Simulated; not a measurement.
The numbers below are computed, except where a source is named.
Species: the niobium ion Nb24+. Configuration: [Ne] 3s2 3p5 (the NIST ground configuration). Level of theory: scalar-relativistic Kohn-Sham, SCAN, spin-polarised, spherical densities, finite nucleus; open shells are filled with parallel spins first (spin-orbit coupling, left out, can overturn this in heavy ions); meta-GGA in the generalised Kohn-Sham scheme; Fermi nuclear charge, rms radius 4.324 fm (a radial shooting solver on a logarithmic mesh with Libxc functionals).

Normalised radial functions P(r) = r R(r), r in bohr:

r,2s down
0.001905,0.3422
0.002131,0.3771
0.002384,0.4151
0.002645,0.4532
0.002958,0.4975
0.003309,0.5453
0.003701,0.5965
0.00414,0.6511
0.004593,0.7048
0.005138,0.7656
0.005747,0.8291
0.006428,0.8947
0.007132,0.9570
0.007978,1.0245
0.008923,1.0911
0.009981,1.1553
0.01116,1.2150
0.01239,1.2643
0.01385,1.3080
0.0155,1.3387
0.01733,1.3526
0.01923,1.3467
0.02151,1.3159
0.02406,1.2550
0.02691,1.1596
0.0301,1.0252
0.0334,0.8625
0.03736,0.6445
0.04179,0.3809
0.04674,0.0743
0.05186,-0.2441
0.05801,-0.6158
0.06489,-1.0053
0.07258,-1.3972
0.08118,-1.7725
0.09007,-2.0850
0.1007,-2.3632
0.1127,-2.5611
0.126,-2.6621
0.1399,-2.6605
0.1564,-2.5553
0.175,-2.3516
0.1957,-2.0698
0.2189,-1.7365
0.2429,-1.4085
0.2717,-1.0657
0.3039,-0.7602
0.3399,-0.5070
0.3771,-0.3274
0.4218,-0.1890
0.4718,-0.0997
0.5278,-0.0477
0.5903,-0.0205
0.655,-0.0085
0.7326,-0.0028
0.8195,-0.0008
0.9166,-0.0002
1.017,0.0000
1.138,0.0000
1.272,0.0000

2s down: eigenvalue -3691.2 eV, 1 radial node at r = 0.0479 bohr, <r> = 0.156 bohr, 90 % of the charge inside 0.241 bohr.

Empty levels of this run are not shown, since the potential may be unsettled where no density lies.

Cost: the run behind this took 0.12 s of wall time on one thread (processor not recorded).
